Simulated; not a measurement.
Reaction (formal loss of a carbene): `[F][Zn][CH2]Cl` → `[F][Zn][Cl]` + `[CH2]` (triplet)

Gas-phase electronic energies from the program, PBE0-D4/def2-TZVP geometries. CBS: MP2 limit from def2 TZ/QZ plus the TZ coupled-cluster correction, frozen cores. This one scheme is used for every species. DFT in def2-TZVPP. Triplets are unrestricted, without spin–orbit coupling. Scalar relativity is left out up to krypton. Each species was taken in one conformer, which may not be the lowest.

CCSD(T)/CBS gives +63.9 kcal/mol.

(1) Another level gave +58.3 kcal/mol. Which?
A. LDA (SPW92)/def2-TZVPP
B. BHLYP-D4/def2-TZVPP
C. B2PLYP/def2-TZVPP
D. CCSD(T)/def2-TZVPP

(2) What do rigid-rotor, harmonic-oscillator terms from PBE0-D4/def2-TZVP frequencies (298.15 K, 1 bar) make of the CCSD(T)/CBS value? (Best estimate.)

Largest T1 diagnostic among the species: 0.016.

## Answers

(1) B. BHLYP-D4 58.3, CCSD(T)/def2-TZVPP 62.4, B2PLYP 63.5, LDA (SPW92) 86.5 kcal/mol.

(2) The calculation gave: ΔZPE = -5.8 kcal/mol, ΔH = +59.7 kcal/mol, ΔS = 142 J/(mol·K), ΔG = +49.6 kcal/mol. Open shells count their whole term as degenerate.

Leaving LDA and LC-ωPBE aside and taking each functional with its dispersion term where it has one, the values, not all of them listed here, spread over 13.1 kcal/mol, from r2SCAN0-D4 to PBE-D4. LDA lies +17.2 kcal/mol from PBE without D4. From r2SCAN to r2SCAN0 (25 % exact exchange), in def2-TZVPP and without D4, ΔE moves by −3.1 kcal/mol. At CCSD(T), def2-SVP lies −5.7 kcal/mol from the extrapolated value and def2-TZVPP −1.4 kcal/mol.

Wall times of runs on species here (3 to 6 atoms): CCSD(T)/def2-SVP single point, 0.46 s on 2 threads; PBE0-D4/def2-TZVPP single point (3 runs), 0.5 to 2.2 s each on 2 to 4 threads; BHLYP-D4/def2-TZVPP single point (3 runs), 0.41 to 2.4 s each on 2 to 4 threads; PBE0-D4/def2-TZVP vibrational analysis (3 runs), 1.9 to 62 s each on 2 to 4 threads. They ran on AMD EPYC 7R13 or Arm Neoverse V1. The hosts were shared with other jobs. The program was a development build.
